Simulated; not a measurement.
The structure below was handed to an optimiser as a first guess. H4O3Si3, drawn as O[SiH2]O[Si]1=[SiH]O1.

```xyz
10

Si    -1.7745     0.0873    -0.0105
Si     2.4814    -0.2845     0.3399
O      2.6114    -1.7314    -0.7019
Si     0.9718    -1.0653    -0.4551
O     -0.7416    -1.1059    -0.7383
O     -1.3487     1.6492    -0.5821
H     -1.6286     0.0386     1.4524
H     -3.1717    -0.1967    -0.3691
H      3.0984     0.7470     1.1869
H     -0.4979     1.8617    -0.1222
```
Charge 0, spin multiplicity 1.

**Question.** Does this structure survive relaxation with PBE0/def2-TZVP, restricted, and what comes out?

**Answer.** After 71 energy evaluations the energy has fallen by 109.5 kcal/mol and it rearranges. Against the intended bonding: No longer counted as bonds: Si2–Si4 (1.88 → 3.04 Å). The end point (C1): very flat minimum (lowest mode 13 cm⁻¹; its symmetry is not resolved).

Final geometry:
```xyz
10

Si    -1.5519     0.2086    -0.0822
Si     3.0420    -2.0023    -0.1100
O      1.7006    -1.0489     0.1172
Si     1.5399     0.5699     0.5216
O     -0.0718     0.7852     0.3551
O     -2.4452     1.3932    -0.7699
H     -2.1934    -0.2962     1.1564
H     -1.4214    -0.8346    -1.1182
H      4.1104    -0.9132     0.1588
H     -2.7092     2.1384    -0.2288
```

Another start of this set ends 38.1 kcal/mol lower at this level (bonds 1 H–O, 3 H–Si, 5 O–Si, 1 Si–Si; C1). Bonds are judged by distance (1.2 times the sum of covalent radii, 1.32 for bridging hydrogen, 1.5 where pieces are held stiffly; atoms across a flat four-ring of two O, N, S or halogen bridges, and doubly bridged s-block atoms, are not joined).
